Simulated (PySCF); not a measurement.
Several structures and their simulated spectra, in scrambled order.

A. `InChI=1S/CH9FSi4/c1-5-3-4-6(5)2/h5-6H,3-4H2,1H3/t5-,6-/m1/s1`
B. `InChI=1S/C7H7N3/c1-6-7-4-2-3-5-10(7)9-8-6/h2-5H,1H3`
C. 4-methyl-1,3-pentadiene (SMILES CC(=CC=C)C)
D. SMILES C(/F)=C(/[SiH3])C[SiH3]
E. SMILES COc1[nH]ccp1

Spectrum 1. 1H NMR (300 MHz, computed): δ 6.89 (m, 1H), 6.14 (d, 1H), 5.38 (m, 1H), 5.29 (m, 1H), 1.87 (s, 3H), 1.87 (s, 3H). 13C{1H} NMR (computed): δ 143.8 (C), 140.6 (CH), 134.3 (CH), 121.6 (CH2), 29.6 (CH3), 20.3 (CH3).

Spectrum 2. 1H NMR (300 MHz, computed): δ 8.16 (br s, 1H), 7.00 (m, 1H), 6.90 (m, 1H), 4.05 (s, 3H). 13C{1H} NMR (computed): δ 194.4 (C), 127.6 (CH), 120.6 (CH), 60.4 (CH3).

Spectrum 3. 1H NMR (300 MHz, computed): δ 7.22 (m, 1H), 4.25 (s, 3H), 3.85 (t, 3H), 1.71 (q, 2H). 13C{1H} NMR (computed): δ 164.4 (CH), 115.3 (C), 14.7 (CH2).

Spectrum 4. 1H NMR (300 MHz, computed): δ 8.88 (d, 1H), 7.97 (d, 1H), 7.33 (m, 1H), 7.12 (m, 1H), 2.89 (s, 3H). 13C{1H} NMR (computed): δ 139.0 (C), 137.8 (C), 129.6 (CH), 127.0 (CH), 123.6 (CH), 119.1 (CH), 13.1 (CH3).

Spectrum 5. 1H NMR (300 MHz, computed): δ 6.85 (m, 1H), 5.12 (m, 1H), 4.34 (m, 1H), 4.15 (m, 1H), 4.06 (m, 1H), 3.86 (m, 1H), 0.25 (d, 3H). 13C{1H} NMR (computed): δ -8.3 (CH3).

[PySCF 2.14: coordinates at the GFN2-xTB level; PBE0/pcSseg-1 with gauge-including orbitals; no relativistic terms; gas phase; one averaged value for each set of equivalent atoms; a single conformation]

Scale: 1H and 13C vs TMS (reference shieldings calculated alike). Splittings of carbon signals by F and P are missing where no couplings were computed. Where no couplings were computed, multiplicities follow the n + 1 count of equivalent neighbours, and m marks all less simple cases (inequivalent or close neighbours, rings, F or P nearby). Shifts are as computed. Against solution values, carbons near 30 ppm lie about +3 ppm off and those near 130 ppm about +5 ppm. Of 1211 compounds with measured shifts, 218 miss one by over three times the rms of a fit or turn the order of signals round; such compounds aren't used in these exercises. OH and NH positions are gas-phase values without hydrogen bonding to other molecules.

Which spectrum belongs to which compound?

Results:

1–C, 2–E, 3–D, 4–B, 5–A.

- Spectrum 1 (C): 6 13C signals; δC 143.8 is a fully substituted alkene carbon; δC 140.6 is an alkene CH.
- Spectrum 2 (E): 4 13C signals; δC 194.4 is an aromatic carbon bearing oxygen; δC 127.6 is an aromatic CH.
- Spectrum 3 (D): 3 13C signals; δC 164.4 is an alkene CH; δC 115.3 is a fully substituted alkene carbon.
- Spectrum 4 (B): 7 13C signals; δC 127.0 is an aromatic CH; δC 13.1 is a methyl carbon on an aromatic ring.
- Spectrum 5 (A): a single 13C signal, at -8.3 ppm (methyl carbon bonded to Si); δH 0.25 is the hydrogen on a methyl carbon bonded to Si; δH 6.85 is the hydrogen on a silicon bonded to F, 2 Si, in a 4-membered ring.

Cost: 5 timed runs behind this (PBE0/pcSseg-1 NMR shielding; inputs of 13 to 17 atoms) took 21 to 47 s of wall time each (median 28 s), on one thread of Arm Neoverse N1 or Arm Neoverse V1 (where recorded). Some hosts were shared, so the times are rough.
